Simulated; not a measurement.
Two isomers of C3H9NSi: A = `C/C=N\[SiH2]C`, B = `C=NC[SiH2]C`.

Calculated with an electronic-structure code (gas phase, PBE0-D4/def2-TZVP geometries, no zero-point term in ΔE). CBS: MP2 limit from def2 TZ/QZ plus the TZ coupled-cluster correction, frozen cores. Functionals use def2-TZVPP. B3LYP here is the variant with VWN-RPA as its local correlation; programs differ in this. One conformer a species, not always the lowest.

Q: Which isomer does CCSD(T)/CBS put lower? Give the gap. (An estimate is asked.)

A: the program gave: A, by 78.5 kJ/mol.

Q: Give E(B) − E(A) in kJ/mol with CCSD/def2-TZVPP, CCSD(T)/def2-TZVPP, PBE0-D4, PBE-D4, ωB97M-V, B3LYP, B3LYP-D4. (Estimate.)

A: the program gave: CCSD/def2-TZVPP 77.7, CCSD(T)/def2-TZVPP 76.2, PBE0-D4 77.4, PBE-D4 74.0, ωB97M-V 79.0, B3LYP 81.0, B3LYP-D4 80.3. None reverses the order clearly.

Q: Does the order hold for the free energy at 298.15 K (harmonic terms from PBE0-D4)? (An estimate is asked.)

A: The calculation gave: Yes: G(B) − G(A) = +79.0 kJ/mol, for one conformer each. Modes under 60 cm⁻¹, often nearly free rotors, make the harmonic entropy too high.

Largest T1 diagnostic: 0.012.

In def2-TZVPP, CCSD(T) changes the Hartree–Fock value by −13.4 kJ/mol (the triples alone add −1.5 kJ/mol) and MP2 changes it by −10.0 kJ/mol. From PBE to PBE0 (25 % exact exchange), in def2-TZVPP and without D4, E(B) − E(A) moves by +3.4 kJ/mol.

Wall times of runs on species here (14 atoms): PBE-D4/def2-TZVPP single point (2 runs), 2.9 to 3.2 s each; B3LYP-D4/def2-TZVPP single point (2 runs), 5.5 to 6.5 s each; PBE0-D4/def2-TZVP relaxation (2 runs), 32 to 33 s each; CCSD(T)/def2-TZVPP single point (2 runs), 2.7 to 5.1 min each. They ran on 4 threads of Arm Neoverse V1 or virtual AMD Turin. The hosts were shared, and the program was a development build.
